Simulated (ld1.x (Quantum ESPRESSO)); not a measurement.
## Scattering properties, TM potential for Sn (Z = 50)

```json
{
  "Element": "tin (Sn)",
  "Generator": "ld1.x (Quantum ESPRESSO) 7.5",
  "Type": "norm-conserving Troullier–Martins (Kleinman–Bylander form)",
  "Functional": "PBE",
  "Relativity": "scalar-relativistic",
  "Frozen core": "[Kr]",
  "Valence charge": "14",
  "Reference configuration": "4d10 5s2 5p1 (charge +1)",
  "Partial waves": "5s (bound): rc 2.00 bohr; 5p (bound): rc 2.65 bohr; 4d (bound): rc 1.00 bohr",
  "Local potential": "the d channel",
  "Core correction": "Bessel-smoothed model core inside 0.50 bohr"
}
```

The phase is arctan(r·u′/u) with u = r·R(r), unwrapped; energies in Ry, scanned from -4 to 5 Ry. A pole is an energy at which the radial function vanishes at the test radius. The pseudo phase is shifted by a multiple of π to meet the all-electron one at the reference energy, and phase errors are pseudo minus all-electron; the curves can meet again beyond the range given. Levels narrower than the energy grid can be missing from the lists of poles.

| channel | radius (bohr) | reference energy (Ry) | poles, all-electron | poles, pseudo | unbroken range about the reference energy with phases within 0.05 rad | phase error 1 Ry above the reference energy (rad) |
| --- | --- | --- | --- | --- | --- | --- |
| s | 2.91 | -1.31 | -0.53 | -0.54, 3.71 | below 1.0 | -0.004 |
| p | 2.91 | -0.75 | 0.54 | 0.52 | below 2.2 | -0.003 |
| d | 2.91 | -2.48 | -2.45, 2.47 | -2.45, 2.47 | the whole range | -0.000 |

Note: ghost states, extra bound levels that the all-electron valence spectrum of the same l lacks: s at -220.2 eV, p at -77.5 eV. A true bound ghost makes a file unfit for plane-wave use.

Phases in the s channel:

```csv
E (Ry),all-electron,pseudo
-4.00,1.351,1.351
-3.76,1.339,1.338
-3.52,1.323,1.323
-3.28,1.305,1.304
-3.04,1.281,1.280
-2.80,1.249,1.248
-2.56,1.204,1.202
-2.32,1.133,1.132
-2.08,1.009,1.007
-1.84,0.736,0.733
-1.60,-0.002,-0.005
-1.36,-0.923,-0.923
-1.12,-1.296,-1.297
-0.88,-1.454,-1.456
-0.64,-1.542,-1.544
-0.40,-1.601,-1.604
-0.16,-1.646,-1.651
0.08,-1.685,-1.693
0.32,-1.721,-1.734
0.56,-1.760,-1.778
0.80,-1.802,-1.833
1.04,-1.854,-1.907
1.28,-1.922,-2.021
1.52,-2.020,-2.231
1.76,-2.176,-2.693
2.00,-2.454,-3.521
2.24,-2.959,-4.096
2.48,-3.589,-4.352
2.72,-4.013,-4.484
2.96,-4.240,-4.566
3.20,-4.370,-4.623
3.44,-4.453,-4.669
3.68,-4.511,-4.708
3.92,-4.553,-4.746
4.16,-4.585,-4.786
4.40,-4.611,-4.834
4.64,-4.633,-4.898
4.88,-4.652,-5.002
```

Cost: the calculation behind this took 4.5 s of wall time on one thread (processor not recorded).
